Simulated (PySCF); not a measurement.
**Telling isomers of CH14N2OSi4 apart by NMR**

Calculated, not measured (PySCF): coordinates at the GFN2-xTB level, GIAO PBE0/pcSseg-1 shieldings. Rapidly exchanging positions averaged, relativity neglected, isolated molecule, single conformer.

Chemical shifts δ = σref − σ; ¹H, ¹³C vs TMS, all at this level. Where no couplings were computed, multiplicities follow the n + 1 count of equivalent neighbours, and m marks all less simple cases (inequivalent or close neighbours, rings, F or P nearby). Shifts are as computed. Against solution values, carbons near 30 ppm lie about +3 ppm off and those near 130 ppm about +5 ppm. Of 1211 compounds with measured shifts, 218 miss one by over three times the rms of a fit or turn the order of signals round; such compounds aren't used in these exercises. OH and NH positions are gas-phase values without hydrogen bonding to other molecules.

(1) Tabulate the signals of `C[SiH2][Si@](N)(O)N([SiH3])[SiH3]`, `CN[SiH2]O[SiH2]N([SiH3])[SiH3]` and their relative energies.

(2) What is the quickest way to tell C[SiH2][Si@](N)(O)N([SiH3])[SiH3] from CN[SiH2]O[SiH2]N([SiH3])[SiH3]?

Results:

(1) 
```tsv
SMILES	carbon types	δC	δH	E rel. (kcal/mol)
C[SiH2][Si@](N)(O)N([SiH3])[SiH3]	1×CH3	-9.5	4.70 (s, 6H), 3.94 (m, 1H), 3.70 (m, 1H), 2.20 (br s, 1H), 0.91 (br s, 2H), 0.09 (m, 3H)	1.5
CN[SiH2]O[SiH2]N([SiH3])[SiH3]	1×CH3	27.8	5.30 (s, 2H), 5.29 (s, 2H), 4.77 (s, 6H), 2.76 (s, 3H), 0.23 (br s, 1H)	0.0
```

Energies are electronic energies at PBE0/pcSseg-1 on these geometries, without zero-point or thermal terms, each for the one conformer computed, which needn't be the lowest.

(2) Both give the same number of carbon signals, with the same numbers of each carbon type, so the positions decide. The first has a methyl carbon bonded to Si (CH3) at -9.5 ppm, the second a methyl carbon bonded to N (CH3) at 27.8 ppm. In the proton spectra the most deshielded non-exchanging signals are 4.70 (s, 6H) and 5.30 (s, 2H).

Of two timed runs behind this (PBE0/pcSseg-1 NMR shielding; inputs of 22 atoms), the shorter took 39 s of wall time and the longer 46 s, on one thread of Intel Xeon 6975P-C. The hosts were shared, so the times are rough.
